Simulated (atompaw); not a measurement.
Plane-wave convergence, PAW (atompaw) potential for curium (Cm)

atompaw 4.2.0.5 input, output lines left out:

```
Cm 96
LDA-PW scalarrelativistic loggrid 2001 logderivrange -6 5 276
7 7 6 5 0 0
7 0 1.5
7 1 0.5
6 2 1
5 3 7
0 0 0
c
c
c
c
c
v
v
c
c
c
c
v
v
c
c
c
v
c
v
3
3.00 2.30 2.10 1.75
n
n
y
4.45
n
y
2.05
n
custom polynom vanderbiltortho besselshape
bessel
1.65
3.00
2.80
3.00
3.00
3.00
1.45
1.45
```

The pseudo-atom Hamiltonian at the reference potential is diagonalised in spherical Bessel functions j_l(qr) that vanish at 20 bohr, with q² up to the cutoff. All-electron valence levels (Ry): 6s -4.1971, 7s -0.3843, 6p -1.9783, 7p -0.1158, 6d -0.2064, 5f -0.5685.

**Question.** How do the lowest levels (Ry) of each channel move with the cutoff, and are there ghosts?

**Answer.**

```json
{"cutoff (Ry)": "8", "s #1": "-4.1687", "s #2": "-0.3841", "p #1": "-1.9725", "p #2": "-0.1156", "d #1": "-0.2044", "f #1": "0.0802", "Σ f·Δε (mRy)": "4634.8"}
{"cutoff (Ry)": "12", "s #1": "-4.1729", "s #2": "-0.3843", "p #1": "-1.9772", "p #2": "-0.1157", "d #1": "-0.2061", "f #1": "0.0802", "Σ f·Δε (mRy)": "4595.3"}
{"cutoff (Ry)": "21", "s #1": "-4.1950", "s #2": "-0.3843", "p #1": "-1.9782", "p #2": "-0.1158", "d #1": "-0.2064", "f #1": "0.0800", "Σ f·Δε (mRy)": "4543.5"}
{"cutoff (Ry)": "30", "s #1": "-4.1965", "s #2": "-0.3843", "p #1": "-1.9783", "p #2": "-0.1158", "d #1": "-0.2064", "f #1": "-0.0904", "Σ f·Δε (mRy)": "3347.3"}
{"cutoff (Ry)": "40", "s #1": "-4.1969", "s #2": "-0.3844", "p #1": "-1.9783", "p #2": "-0.1158", "d #1": "-0.2064", "f #1": "-0.4571", "Σ f·Δε (mRy)": "780.2"}
{"cutoff (Ry)": "50", "s #1": "-4.1970", "s #2": "-0.3844", "p #1": "-1.9783", "p #2": "-0.1158", "d #1": "-0.2064", "f #1": "-0.5547", "Σ f·Δε (mRy)": "96.0"}
{"cutoff (Ry)": "70", "s #1": "-4.1971", "s #2": "-0.3844", "p #1": "-1.9783", "p #2": "-0.1158", "d #1": "-0.2064", "f #1": "-0.5630", "Σ f·Δε (mRy)": "38.4"}
{"cutoff (Ry)": "90", "s #1": "-4.1971", "s #2": "-0.3844", "p #1": "-1.9783", "p #2": "-0.1158", "d #1": "-0.2064", "f #1": "-0.5672", "Σ f·Δε (mRy)": "8.7"}
{"cutoff (Ry)": "110", "s #1": "-4.1971", "s #2": "-0.3844", "p #1": "-1.9783", "p #2": "-0.1158", "d #1": "-0.2064", "f #1": "-0.5680", "Σ f·Δε (mRy)": "2.9"}
{"cutoff (Ry)": "160", "s #1": "-4.1971", "s #2": "-0.3844", "p #1": "-1.9783", "p #2": "-0.1158", "d #1": "-0.2064", "f #1": "-0.5684", "Σ f·Δε (mRy)": "0.4"}
{"cutoff (Ry)": "200", "s #1": "-4.1971", "s #2": "-0.3844", "p #1": "-1.9783", "p #2": "-0.1158", "d #1": "-0.2064", "f #1": "-0.5684", "Σ f·Δε (mRy)": "0.2"}
{"cutoff (Ry)": "400", "s #1": "-4.1971", "s #2": "-0.3844", "p #1": "-1.9783", "p #2": "-0.1158", "d #1": "-0.2064", "f #1": "-0.5685", "Σ f·Δε (mRy)": "0.0"}
```

Result: no extra level below or beside the all-electron valence levels (s, p, d, f tested); 10 mRy is reached at 90 Ry and 1 mRy at 160 Ry.

Timing: the atompaw run behind this took 15 s (wall time) on one thread (processor not recorded).
